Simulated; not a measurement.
All-electron atom: Bk LX in [Kr] 4d2 (the NIST ground configuration). All-electron calculation, scalar-relativistic Kohn-Sham, PBE, spin-polarised, spherical densities, finite nucleus; open shells are filled with parallel spins first (spin-orbit coupling, left out, can overturn this in heavy ions); Fermi nuclear charge, rms radius 5.82 fm (estimated from 0.836 A^(1/3) + 0.57 fm). Program: a radial shooting solver on a logarithmic mesh with Libxc functionals.

Radial electron density D(r) = 4 pi r^2 rho(r):

r (bohr)   D(r) (e/bohr)  spin D(r)
0.0007532          20.52  -0.000227
0.0009653          28.03  -0.000307
0.001247           38.16  -0.000412
0.001598           50.61  -0.000537
0.002064           66.30  -0.000688
0.002645           83.91  -0.000845
0.003389           102.8  -0.000993
0.004378           121.4   -0.00110
0.00561            135.5   -0.00109
0.007247           142.6  -0.000774
0.009287           140.3   0.000397
0.0119             131.7    0.00443
0.01537            124.9     0.0187
0.0197             131.5     0.0630
0.02545            156.6      0.197
0.03261            184.6      0.528
0.04179            189.9       1.23
0.05398            164.0       2.44
0.06917            143.2       3.68
0.08936            160.1       3.75
0.1145             173.7       1.78
0.1467             130.0    -0.0259
0.1895             71.80       2.82
0.2429             59.09       8.33
0.3138             46.33       8.44
0.4021             17.27       3.56
0.5152             2.453      0.594
0.6656           0.09667     0.0291
0.8529         0.0009848   0.000380

D(r) has 3 maxima, at r = 0.00773, 0.0386, 0.109 bohr, and minima at 0.0159, 0.0703 bohr, inside which lie 1.83, 10.74 electrons.

Timing: the calculation behind this took 0.19 s (wall time) on one thread (processor not recorded).
